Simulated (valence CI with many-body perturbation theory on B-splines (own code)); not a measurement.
**Forbidden lines of Cn70+**

Method: valence CI with perturbative core correlation (CI+MBPT): six valence electrons over a frozen Dirac-Fock core [Kr], radial functions for each j: 7 s, 7 p, 8 d, 6 f, 4 g, 1 h, with the one-electron correlation potential Σ1 (screened to all orders), the two-electron term Σ2, the three-electron term Σ3, Breit, model QED; selected single and double excitations, second order for the rest, scaled by the run's own slope (own B-spline code, finite nucleus).

No measured spectrum was set against this ion. As an estimate, large intervals hold to a few tenths of a per cent, small ones and those within an open d or f shell to about a per cent. Among the levels kept, up to 480 cm⁻¹ of a level comes from second order outside the variational space, and about a tenth of that is noise between levels of different J, which matters for small intervals. The list stops below the first excitations out of the core. Only levels of the ground parity were solved; by the run's estimate the other parity begins above the list, which can be wrong where configurations are misplaced. The start configuration was taken from a lighter ion of the sequence.

Lines 1 to 25 of 25 in falling wavelength, among levels below 2063500 cm⁻¹, chosen from the decays that carry over 1 % of a level's rate. Wavelengths and rates use the calculated energies. Electric multipoles are in the length gauge with retardation, E1 and E2 with the static RPA response of the core. M1 uses the relativistic operator with retardation. S is in atomic units (e²a₀⁴ for E2 and M2, e²a₀⁶ for E3), for M1 in squared Bohr magnetons. Weak lines are less certain than strong ones. Lines between different terms over intervals too small for the method are left out, as are lines whose strength nearly cancels. The highest levels of a list are the least certain.

Levels are named by their leading jj configuration (3d3/2^4 stands for four electrons in 3d with j = 3/2), which in mixed levels can hold well under half, so a name can repeat and another be missing. Letters in brackets count levels of one name in rising energy.

```
λ vac (nm)                      Upper                      Lower  Type   A (s⁻¹)  S (a.u.)
     222.0      (4d3/2^4 4d5/2^2) J=2      (4d3/2^4 4d5/2^2) J=4    E2  1.71e-02  4.12e-03
     90.50      (4d3/2^3 4d5/2^3) J=0  (4d3/2^3 4d5/2^3) J=1 [a]    M1  1.58e+04  4.35e-01
     86.57      (4d3/2^4 4d5/2^2) J=0      (4d3/2^4 4d5/2^2) J=2    E2  7.48e+00  3.25e-03
     56.22  (4d3/2^3 4d5/2^3) J=4 [b]  (4d3/2^3 4d5/2^3) J=4 [a]    M1  6.06e+03  3.59e-01
     9.266  (4d3/2^3 4d5/2^3) J=1 [a]      (4d3/2^4 4d5/2^2) J=0    M1  7.27e+06  6.43e-01
     8.572  (4d3/2^3 4d5/2^3) J=3 [a]      (4d3/2^4 4d5/2^2) J=2    M1  1.20e+07  1.96e+00
     8.370  (4d3/2^3 4d5/2^3) J=1 [a]      (4d3/2^4 4d5/2^2) J=2    M1  4.34e+07  2.83e+00
     8.254  (4d3/2^3 4d5/2^3) J=3 [a]      (4d3/2^4 4d5/2^2) J=4    M1  3.10e+07  4.53e+00
     8.245  (4d3/2^3 4d5/2^3) J=4 [a]      (4d3/2^4 4d5/2^2) J=4    M1  3.71e+07  6.93e+00
     8.146  (4d3/2^3 4d5/2^3) J=1 [b]      (4d3/2^4 4d5/2^2) J=0    M1  1.73e+07  1.04e+00
     8.075  (4d3/2^3 4d5/2^3) J=2 [b]      (4d3/2^4 4d5/2^2) J=0    E2  3.44e+04  5.27e-04
     7.974  (4d3/2^3 4d5/2^3) J=2 [a]      (4d3/2^4 4d5/2^2) J=2    M1  2.28e+07  2.14e+00
     7.940      (4d3/2^3 4d5/2^3) J=5      (4d3/2^4 4d5/2^2) J=4    M1  8.02e+06  1.64e+00
     7.922      (4d3/2^3 4d5/2^3) J=6      (4d3/2^4 4d5/2^2) J=4    E2  1.03e+04  3.72e-04
     7.911  (4d3/2^3 4d5/2^3) J=3 [b]      (4d3/2^4 4d5/2^2) J=2    M1  3.69e+06  4.74e-01
     7.661      (4d3/2^3 4d5/2^3) J=0      (4d3/2^4 4d5/2^2) J=2    E2  2.69e+05  6.34e-04
     7.638  (4d3/2^3 4d5/2^3) J=3 [b]      (4d3/2^4 4d5/2^2) J=4    M1  8.84e+06  1.02e+00
     7.446  (4d3/2^3 4d5/2^3) J=1 [b]      (4d3/2^4 4d5/2^2) J=2    M1  9.46e+05  4.34e-02
     7.431  (4d3/2^3 4d5/2^3) J=4 [b]      (4d3/2^4 4d5/2^2) J=2    E2  1.32e+04  2.40e-04
     7.407  (4d3/2^3 4d5/2^3) J=3 [c]      (4d3/2^4 4d5/2^2) J=2    M1  4.47e+06  4.71e-01
     7.386  (4d3/2^3 4d5/2^3) J=2 [b]      (4d3/2^4 4d5/2^2) J=2    M1  2.39e+06  1.78e-01
     7.191  (4d3/2^3 4d5/2^3) J=4 [b]      (4d3/2^4 4d5/2^2) J=4    M1  4.18e+05  5.19e-02
     7.191  (4d3/2^3 4d5/2^3) J=4 [b]      (4d3/2^4 4d5/2^2) J=4    E2  5.73e+04  8.85e-04
     7.168  (4d3/2^3 4d5/2^3) J=3 [c]      (4d3/2^4 4d5/2^2) J=4    M1  3.42e+06  3.27e-01
     7.148  (4d3/2^3 4d5/2^3) J=2 [b]      (4d3/2^4 4d5/2^2) J=4    E2  1.20e+05  1.00e-03
```

Timing: the run behind this needed 15 min (wall time) on one thread of Intel Xeon at 2.3 GHz. The host was shared with other jobs.
